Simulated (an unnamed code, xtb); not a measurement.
One start relaxed at several levels (xtb for GFN2-xTB, else the unnamed code in def2-TZVP; correlated levels with the program's default frozen cores; the unnamed code runs restricted): [SiF(OH)2]+, start shape: T-shaped, trans F/O.

```xyz
6

Si     0.1159    -0.4435     0.7120
F      0.6424     0.6726     1.8868
O     -0.4388    -1.6194    -0.5257
H     -0.6119    -1.2412    -1.4020
O      0.0212     0.8771    -0.5002
H      0.2712     1.7545    -0.1708
```
Charge +1, spin multiplicity 1.

MP2 started from a stationary point reached with PBE0-D3(BJ)/def2-TZVP. Bonds are judged by distance (1.2 times the sum of covalent radii, 1.32 for bridging hydrogen, 1.5 where pieces are held stiffly; atoms across a flat four-ring of two O, N, S or halogen bridges, and doubly bridged s-block atoms, are not joined).

| level | first stationary point | lowering from it (kcal/mol) | final structure | point group | F–Si bonds (Å) | O–Si bonds (Å) | O–H bonds (Å) | lowest mode (cm⁻¹) | rough cost (core-s, shared machine) |
|---|---|---|---|---|---|---|---|---|---|
| GFN2-xTB | minimum | 0.0 | same bonds, trigonal planar | Cs | 1.551 | 1.546 to 1.551 | 0.966 | 231 | - |
| PBE0-D3(BJ) | minimum | 0.0 | same bonds, trigonal planar | Cs | 1.532 | 1.552 to 1.555 | 0.966 | 298 | 70 |
| MP2 | minimum | 0.0 | same bonds, trigonal planar | Cs | 1.536 | 1.559 to 1.562 | 0.970 to 0.971 | 300 | 200 (from a pre-relaxed start) |
